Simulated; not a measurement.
Exchange energies: the exact (Fock) value of the Kohn-Sham orbitals and density-functional approximations, as 100 (|E| - |E exact|)/|E exact|, negative where the magnitude is too small. Species: Gd3+ [Xe] 4f7; C3+ [He] 2s1; Ag [Kr] 4d10 5s1. All-electron calculation, non-relativistic Kohn-Sham, LDA (Slater exchange, Perdew-Wang correlation), spin-polarised, spherical densities, point nucleus. Program: a radial shooting solver on a logarithmic mesh with Libxc functionals. Every spin shell is full or empty, so the densities are truly spherical. Functionals are evaluated on that one density, not self-consistently.

functional           Gd3+       C3+        Ag
exact (hartree)  -235.689  -3.91930  -143.783
LDA                 -4.20    -13.31     -4.91
B88                 +0.16     -0.30     +0.08
WC                  -0.62     -3.30     -0.82
AM05                -3.94    -10.39     -4.56
SOGGA               -1.93     -5.76     -2.27
B86b                +0.11     -0.38     +0.06
EV93                -0.32     +4.38     -0.21
TPSS                -0.26     +0.37     -0.21
revTPSS             -0.82     +0.24     -0.86
r2SCAN              -0.07     -0.15     -0.05
TASK                -1.97     -1.53     -2.25
MVS                 +0.13     -0.24     +0.10

Time and hardware: 3 timed runs behind this took 0.12 to 0.34 s of wall time each, on one thread (processor not recorded).
